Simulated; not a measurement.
Results of a calculation; reference values are marked as such.
Mc I, 115 electrons, occupied as [Rn] 5f14 6d10 7s2 7p2.75 7d0.25 (fractional occupations, a model configuration). Code: a radial shooting solver on a logarithmic mesh with Libxc functionals. Model: scalar-relativistic Kohn-Sham, PBE, spin-unpolarised, spherical densities, point nucleus.

Unscreened Slater integrals over Kohn-Sham orbitals (eV).

integral,value
"F0(7d,7d)",1.2429
"F2(7d,7d)",0.65088
"F4(7d,7d)",0.42838
"F0(7d,7p)",1.6420
"F2(7d,7p)",0.14698
"G1(7d,7p)",0.059093
"G3(7d,7p)",0.035414
"F0(7d,7s)",1.6474
"G2(7d,7s)",0.0059623
"F0(7d,6d)",1.6491
"F2(7d,6d)",0.038736
"F4(7d,6d)",0.0070074
"G0(7d,6d)",0.0027618
"G2(7d,6d)",0.0034294
"G4(7d,6d)",0.0027954
"F0(7p,7p)",7.6658
"F2(7p,7p)",4.1047
"F0(7p,7s)",9.0373
"G1(7p,7s)",4.0896
"F0(7p,6d)",9.5071
"F2(7p,6d)",3.0935
"G1(7p,6d)",1.3179
"G3(7p,6d)",1.0551
"F0(7s,7s)",12.079
"F0(7s,6d)",13.631
"G2(7s,6d)",4.6615
"F0(6d,6d)",16.713
"F2(6d,6d)",8.9516
"F4(6d,6d)",6.0449

Derived for the open shells (J is the average intra-shell exchange parameter used in DFT+U). 7p: J = F2/5 = 0.8209 eV. 7d: Racah B = F2/49 - 5 F4/441 = 0.008426 eV, C = 35 F4/441 = 0.03400 eV, C/B = 4.03, F4/F2 = 0.658, J = (F2 + F4)/14 = 0.07709 eV.

The calculation behind this took 0.64 s of wall time on one thread (processor not recorded).
